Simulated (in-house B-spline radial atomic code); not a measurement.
The outermost shell (largest non-relativistic mean radius) with and without relativity; Dirac values are averaged over j. Computed with a B-spline radial code for spherical atoms: non-relativistic Hartree-Fock and Dirac-Hartree-Fock, averages of the configuration (point nuclei without relativity, finite nuclei with it).

For ions that NIST doesn't list, the configuration is carried over from the isoelectronic series.

```
ion           configuration  outermost shell  radius non-relativistic (bohr)  radius Dirac (bohr)  radius change (%)  level non-relativistic (eV)  level Dirac (eV)  spin-orbit splitting (eV)
Ni+                [Ar] 3d9               3d                          1.0329               1.0384            0.53507                      -20.933           -20.752                    0.28089
Ga+           [Ar] 3d10 4s2                ?                               ?                    ?                  ?                            ?                 ?                          ?
Br+       [Ar] 3d10 4s2 4p4               4p                          1.9785               1.9704           -0.41072                      -22.447           -22.458                    0.59877
Nb+                [Kr] 4d4               4d                          2.0079               2.0354             1.3711                      -13.749           -13.502                    0.14774
Sn+       [Kr] 4d10 5s2 5p1               5p                          2.9727               2.9437           -0.97456                      -13.810           -13.832                     0.5219
Tb+            [Xe] 4f9 6s1               6s                          4.2204               3.9879            -5.5081                      -10.083            -10.68                          -
Ho+           [Xe] 4f11 6s1                ?                               ?                    ?                  ?                            ?                 ?                          ?
 W+       [Xe] 4f14 5d4 6s1               6s                           3.434               3.1101            -9.4314                      -12.678            -14.31                          -
Os+       [Xe] 4f14 5d6 6s1               6s                          3.2576               2.9125            -10.594                      -13.402           -15.419                          -
Po+  [Xe] 4f14 5d10 6s2 6p3               6p                          2.7169               2.6278            -3.2804                      -16.544           -16.853                     2.9778
Fr+  [Xe] 4f14 5d10 6s2 6p6                ?                               ?                    ?                  ?                            ?                 ?                          ?
Pa+            [Rn] 5f2 7s2               7s                          4.3992               3.9416            -10.401                       -9.950           -11.175                          -
Es+           [Rn] 5f11 7s1               7s                          4.4328               3.7483            -15.441                       -9.627           -11.468                          -
Ds+       [Rn] 5f14 6d7 7s2               7s                           3.264                2.499            -23.438                      -13.720           -19.799                          -
```

(1) Fill in the row of Ga+.

(2) Fill in the row of Ho+.

(3) Fill in the row of Fr+.

Answers

(1) outermost shell: 4s; radius non-relativistic (bohr): 2.3455; radius Dirac (bohr): 2.3104; radius change (%): -1.4967; level non-relativistic (eV): -18.723; level Dirac (eV): -19.038.

(2) outermost shell: 6s; radius non-relativistic (bohr): 4.1422; radius Dirac (bohr): 3.8941; radius change (%): -5.9911; level non-relativistic (eV): -10.269; level Dirac (eV): -10.934.

(3) outermost shell: 6p; radius non-relativistic (bohr): 2.3072; radius Dirac (bohr): 2.2313; radius change (%): -3.287; level non-relativistic (eV): -21.613; level Dirac (eV): -22.146; spin-orbit splitting (eV): 5.2819.

Cost: 28 timed runs behind this needed 0.05 to 3.4 s of wall time each (median 0.79 s), on one thread (processor not recorded).
